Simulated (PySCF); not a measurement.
PySCF was given this input:
```python
from pyscf import gto, scf, solvent

mol = gto.M(
    atom='''
Ge   -0.00010000    0.00050000    0.00380000
H    -0.61730000   -0.84450000   -1.04740000
H     0.54370000   -0.86430000    1.07870000
H    -1.02370000    0.91470000    0.56500000
H     1.09740000    0.79370000   -0.60010000
''',
    basis='6-31g*',
    spin=2,
    verbose=3,
)

mf = scf.UHF(mol)
mf = mf.PCM()
mf.with_solvent.method = 'IEF-PCM'
mf.with_solvent.eps = 46.826
mf.with_solvent.vdw_scale = 1.0
mf.kernel()
```

**Question.** What Mulliken (on the basis functions themselves) charges in atom order does HF/6-31G*, IEF-PCM(dimethylsulfoxide) (PySCF) give?

**Answer.** Ge1 -0.62, H2 0.26, H3 0.05, H4 0.05, H5 0.25

**Question.** Give the energy of the highest occupied spin-up orbital of this triplet at the level HF/6-31G*, IEF-PCM(dimethylsulfoxide).

**Answer.** -2.25 eV

**Question.** What is the computed nuclear repulsion energy (HF/6-31G*, IEF-PCM(dimethylsulfoxide))?

**Answer.** 46.9887 Eh

**Question.** Predict the total energy from HF/6-31G*, IEF-PCM(dimethylsulfoxide).

**Answer.** -2077.0374 Eh

**Question.** What number of basis functions does HF/6-31G*, IEF-PCM(dimethylsulfoxide) give?

**Answer.** 40

These values belong to a triplet (`spin=2`), an excited state of GeH4, whose ground state is a closed-shell singlet. The SCF solution isn't shown to be the lowest triplet either.
